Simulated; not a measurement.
Calculated with an electronic-structure code (gas phase, PBE0-D4/def2-TZVP geometries, no zero-point term in ΔE). CCSD(T)/CBS adds triple-zeta CCSD(T) − MP2 to the extrapolated MP2 energy (def2 sets, frozen cores). Double bonds are as drawn, so ΔE can hold a change between cis and trans. One conformer a species, not always the lowest.

Reaction (cleavage of the Al–Si bond): `F[C@H]1N[Si@@H]1[AlH2]` + `C/C=C/N` → `C/C=C\[NH][AlH2]` + `FC1N[SiH2]1`

```
          level  ΔE (kcal/mol)
CCSD/def2-TZVPP          -23.6
  HF/def2-QZVPP          -25.7
```

Question: What does CCSD(T)/CBS give? (Estimate.)

Answer: Computed: -23.1 kcal/mol. The listed levels differ from it by -0.5, -2.6 kcal/mol.

Largest T1 diagnostic among the species: 0.015.

From PBE to PBE0 (25 % exact exchange), in def2-TZVPP and without D4, ΔE moves by −1.5 kcal/mol.

CCSD(T)/CBS has its own doubt, a few kJ/mol and more with outer-core shells, so smaller differences from it don't rank the levels.

Wall-clock times of runs on species here: PBE0-D4/def2-TZVP vibrational analysis (3 runs), 98 s to 2.8 min each. They ran on 2 to 4 threads of Arm Neoverse V1 (where recorded). Some shared hosts; development build.
